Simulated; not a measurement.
All-electron atom: P2+ in [Ne] 3s2 3p1 (the NIST ground configuration).

Method: scalar-relativistic Kohn-Sham, exchange-only r2SCAN, spin-polarised, spherical densities, finite nucleus; open shells are filled with parallel spins first; meta-GGA in the generalised Kohn-Sham scheme; Fermi nuclear charge, rms radius 3.1889 fm; computed with a radial shooting solver on a logarithmic mesh with Libxc functionals.

Energy parts (hartree):
part                  energy
total             -340.48885
kinetic            342.03895
electron-nucleus  -802.23930
Hartree            141.74914
exchange           -22.03764

Orbitals (lengths in bohr, moments of r in powers of bohr; r(90%) holds 90 % of the orbital's charge):
| orbital | occ. | eigenvalue (hartree) | r(90%) |
|---|---|---|---|
| 1s up | 1 | -77.92917 | 0.185 |
| 1s down | 1 | -77.92172 | 0.185 |
| 2s up | 1 | -7.40396 | 0.811 |
| 2s down | 1 | -7.39818 | 0.810 |
| 2p up | 3 | -5.50157 | 0.807 |
| 2p down | 3 | -5.49135 | 0.806 |
| 3s up | 1 | -1.26987 | 2.63 |
| 3s down | 1 | -1.18666 | 2.63 |
| 3p up | 1 | -0.88765 | 2.99 |
| 3p down | 0 | -0.80876 | 3.00 |
| 3d up | 0 | -0.38781 | 4.28 |
| 3d down | 0 | -0.31015 | 3.88 |

The highest occupied level is 3p up at -24.154 eV. The density falls to 0.001 e/bohr^3 at r = 3.47 bohr.

Time and hardware: the calculation behind this took 0.15 s on one thread (processor not recorded).
